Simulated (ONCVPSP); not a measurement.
**What one change does to a pseudopotential (nobelium (No), ONCV)**

No, optimised norm-conserving Vanderbilt (ONCV), made with ONCVPSP 4.0.1 (PBE, fully relativistic). Core [Xe] 4f14 5d10, reference 5f14 6s2 6p6 7s2. Waves: 6s+7s: rc 1.80 bohr, ncon 3, nbas 6, qcut 7.3 1/bohr, 2 projectors; 6p: rc 2.35 bohr, ncon 4, nbas 8, qcut 6.6 1/bohr, 3 projectors, debl 1.5 Ha; d scattering state at 0.14 Ha: rc 2.10 bohr, ncon 3, nbas 6, qcut 5.3 1/bohr, 2 projectors, debl 0.4 Ha; 5f: rc 1.50 bohr, ncon 4, nbas 8, qcut 11.8 1/bohr, 3 projectors, debl 2.2 Ha. Local part: polynomial inside 1.40 bohr (lpopt 5, dvloc0 1 Ha). Core correction: none.

Open shells are filled in proportion to 2j + 1.

In the d channel the program set the typed energies aside and used 0.050, 0.450 Ha (j = l + 1/2; the other j can differ).

Change: all radii scaled by about 1.31 (s 2.36, p 3.08, d 2.74, f 1.96 bohr); local potential polynomial inside 1.84 bohr (lpopt 5, dvloc0 1 Ha).

Cutoffs: the cutoffs (Ha) at which the residual kinetic energy of the hardest occupied pseudo-wave falls to 1 and 0.1 mHa per electron; they do not see the model core or the augmentation charge, which bear on the density cutoff. Errors are all-electron minus pseudo energies relative to the spin-unpolarised reference configuration.

Problem. How do hardness, ghosts and transferability respond?

Solution. The potential gets softer (56 Ha and 62 Ha → 46 Ha and 52 Ha); of the 3 tests that both files solve, the error grows in 2 and shrinks in 0 by more than 15 % and 0.3 meV (median size 2.1 → 2.7 meV); neither file shows a bound ghost. A larger radius leaves more room for a smooth pseudo-wave, so fewer plane waves are needed.

| quantity | base | changed |
| --- | --- | --- |
| cutoff, loose | 56 Ha | 46 Ha |
| cutoff, tight | 62 Ha | 52 Ha |
| loose cutoff by channel | s 19 Ha, p 11 Ha, f 56 Ha | s 11 Ha, p 9.7 Ha, f 46 Ha |
| bound ghosts | none | none |
| GHOST(+) flags under 300 eV | s at 91.2 eV, p3/2 at 260.7 eV | none |
| tests with a reliable result | 3 of 4 | 3 of 4 |
| error for 5f14 6s2 6p6 7s1, meV [ΔE 6.91 eV] | +0.8 | +0.9 |
| error for 5f14 6s2 6p6 7s0, meV [ΔE 19.87 eV] | +2.1 | +2.7 |
| error for 5f13 6s2 6p6 7s0, meV [ΔE 48.20 eV] | +35 | +93 |

Of two timed runs behind this, the shorter needed 18 s of wall time and the longer 19 s, on one thread (processor not recorded).
